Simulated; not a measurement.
One group Y is varied and pulled off as a radical: cubic cage (HSiO1.5)7(YSiO1.5). Gas-phase values, no solvent. Each species was relaxed from one start; no search for lower structures was made at this level. Strings in code marks are SMILES.

All values below come from an electronic-structure code with PBE-D3(BJ)/def2-SVP. All candidates: neutral, multiplicity 1.

| Item | Result |
|---|---|
| LUMO | -0.28 eV |
| HOMO | -7.09 eV |
| HOMO–LUMO gap | 6.81 eV |

Q: Say which member has these values.
(A) cubic cage (HSiO1.5)7(phenylSiO1.5)
(B) cubic cage (HSiO1.5)7(vinylSiO1.5)
(C) cubic cage (HSiO1.5)7(cyclopentylSiO1.5)
(D) cubic cage (HSiO1.5)7(benzylSiO1.5)

A: C, cubic cage (HSiO1.5)7(cyclopentylSiO1.5). The others give cubic cage (HSiO1.5)7(benzylSiO1.5): -1.13 eV, -5.89 eV, 4.76 eV; cubic cage (HSiO1.5)7(phenylSiO1.5): -1.68 eV, -6.46 eV, 4.77 eV; cubic cage (HSiO1.5)7(vinylSiO1.5): -1.64 eV, -7.02 eV, 5.38 eV
